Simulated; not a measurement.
Coupled-cluster diagnostics for the cluster V₄O₃ (the lowest singlet isomer of a short search).

Geometry of the singlet (PBE-D4/def2-SVP):

Cartesian coordinates in Å:
```
V -1.100 -0.475 0.674
V -0.170 0.763 -1.131
V 1.254 -0.449 0.338
V -0.140 -1.488 -1.092
O 1.508 1.110 -0.546
O -1.623 1.077 -0.098
O 0.270 -0.537 1.856
```

Correlated methods freeze 23 core orbitals; core or outer-core shells of V are correlated, in sets that lack core-valence functions. No other spin state of charge 0 was run. The geometry of the singlet was relaxed on an unsound state (restricted singlet, unstable towards broken spin symmetry at other levels and untested here). Another isomer (singlet) lies 0.05 eV lower at PBE0-D4/def2-TZVP; other spin states weren't run for this one.

Q: Estimate the CCSD(T) correlation energy, the shares of MP2 and (T), T1 and the reference's ⟨S²⟩ for: charge 0, singlet, own geometry in def2-SVP; and the rough time on 4 threads of Arm Neoverse V2 on a shared host.

A: 
```json
{"state": "charge 0, singlet, own geometry", "basis": "def2-SVP", "correlation (eV)": "-66.918", "MP2 share (%)": "79.3", "(T) share (%)": "16.0", "T1": "0.171", "⟨S²⟩ (pure)": "0.00 (0.00)", "wall time": "6.4 min", "remarks": "flagged by the program, large T1 (0.171), restricted SCF unstable"}
```
Customary marks for T1 are 0.02 (closed shells), 0.045 (open shells) and about 0.05 (3d metals). T1 exceeds 0.02 in 1 of 1 rows and 0.045 in 1; the higher it lies, the less the single-reference result can be trusted.
